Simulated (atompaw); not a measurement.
**PBEsol PAW (atompaw) dataset for krypton (Kr), scalar-relativistic all-electron reference.**

atompaw 4.2.0.5 input, output lines left out:

```
Kr 36
GGA-PBESOL scalarrelativistic loggrid 1500 logderivrange -10 5 376
4 4 3 0 0 0
4 1 4
0 0 0
c
c
c
v
c
c
v
v
2
1.45 1.30 1.10 1.10
y
-2.6
n
y
-1.65
n
y
-3.65
n
custom rrkj vanderbiltortho sinc
bessel
1.45
1.45
1.45
1.10
0.90
0.90
```

All-electron outer shells of the reference configuration (PBEsol, scalar-relativistic, ld1.x):

```tsv
shell	level (eV)	outermost node (bohr)	outermost maximum (bohr)
3p	-220.41	0.20	0.46
3d	-106.82	–	0.41
4s	-46.09	0.64	1.32
4p	-30.99	0.67	1.48
```

Task: Does the generator finish with these settings?

Result: No. atompaw 4.2.0.5 stopped with "atompaw: The overlap operator has at least one negative eigenvalue!": the overlap operator built from these waves and projectors is not positive definite.

Run time: the atompaw run behind this lasted 1.5 s of wall time on one thread (processor not recorded).
